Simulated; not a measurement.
Results of a calculation; reference values are marked as such.
All-electron atom: the rhodium ion Rh+ in [Ar] 3d10 4s1.5 4p6 4d8.5 (fractional occupations, a model configuration).

Code: a radial shooting solver on a logarithmic mesh with Libxc functionals. Model: scalar-relativistic Kohn-Sham, r2SCAN, spin-unpolarised, spherical densities, finite nucleus; meta-GGA in the generalised Kohn-Sham scheme; Fermi nuclear charge, rms radius 4.4945 fm.

Energy parts (eV):
total: -130151.214
kinetic: 134791.021
electron-nucleus: -313772.981
Hartree: 52605.154
exchange-correlation: -3774.407

Orbitals (lengths in bohr, moments of r in powers of bohr):
orbital  occ.  eigenvalue (eV)     <r^2>   <1/r>
1s          2        -23095.68  0.001439   47.05
2s          2        -3369.539   0.02372   10.67
2p          6        -3018.040   0.01870   10.32
3s          2        -615.4169    0.1738   3.723
3p          6        -498.8303    0.1765   3.540
3d         10        -312.8897    0.1638   3.306
4s        1.5         -93.3115     1.094   1.393
4p          6         -60.3932     1.342   1.247
4d        8.5         -14.1136     2.792  0.8931

The highest occupied level is 4d at -14.114 eV. The electron density at the nucleus is 1.236e+05 e/bohr^3 (large components only).

Cost: the calculation behind this took 0.09 s (wall time) on one thread (processor not recorded).
